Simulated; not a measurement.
`O=C=[N][GeH3]` and `O=C=[N][AlH][F]` differ in one atom or group.

PBE0-D4/def2-TZVP geometries, multiplicity 1. Each molecule was computed in one conformer, which needn't be the lowest.

Scalar relativity is left out up to krypton.

```tsv
property	`O=C=[N][GeH3]`
HOMO–LUMO gap (PBE/def2-TZVPP) / eV	6.13
size of the dipole moment (ωB97M-V/def2-TZVPP) / D	2.89
size of the dipole moment (PBE/def2-TZVPP) / D	2.75
HOMO energy (B3LYP/def2-TZVPP) / eV	-8.17
HOMO energy (PBE0/def2-TZVPP) / eV	-8.41
LUMO energy (ωB97M-V/def2-TZVPP) / eV	1.80
```

Give the same properties after the change, and the shifts. (Best estimate.)

The calculation gave: 
```json
{"property": "HOMO–LUMO gap (PBE/def2-TZVPP) / eV", "`O=C=[N][AlH][F]`": "5.48", "shift": "-0.65"}
{"property": "size of the dipole moment (ωB97M-V/def2-TZVPP) / D", "`O=C=[N][AlH][F]`": "1.65", "shift": "-1.24"}
{"property": "size of the dipole moment (PBE/def2-TZVPP) / D", "`O=C=[N][AlH][F]`": "1.54", "shift": "-1.21"}
{"property": "HOMO energy (B3LYP/def2-TZVPP) / eV", "`O=C=[N][AlH][F]`": "-8.72", "shift": "-0.55"}
{"property": "HOMO energy (PBE0/def2-TZVPP) / eV", "`O=C=[N][AlH][F]`": "-8.97", "shift": "-0.56"}
{"property": "LUMO energy (ωB97M-V/def2-TZVPP) / eV", "`O=C=[N][AlH][F]`": "0.34", "shift": "-1.46"}
```

With PBE0 the HOMO falls by 0.56 eV and the LUMO falls by 1.31 eV, so the gap narrows by about 0.75 eV. PBE moves the HOMO by -0.53 eV and ωB97M-V by -0.58 eV. Dipoles are sizes alone; their direction can turn.

B3LYP here is the variant with VWN-RPA as its local correlation; programs differ in this.

Positive LUMOs are unbound, so they and the gaps depend on the basis.

Wall times of runs on species here (6 to 7 atoms): PBE0-D4/def2-TZVPP single point (2 runs), 1.9 to 2.9 s each; B97M-V/def2-TZVPP single point (2 runs), 5 to 6.5 s each; wB97M-V/def2-TZVPP single point (2 runs), 7 to 10 s each; PBE0-D4/def2-TZVP relaxation (2 runs), 21 to 35 s each; PBE0-D4/def2-TZVP vibrational analysis (2 runs), 80 to 85 s each. They ran on 2 threads of AMD EPYC 7R13. The hosts were shared, so the times are rough. The program was a development build.
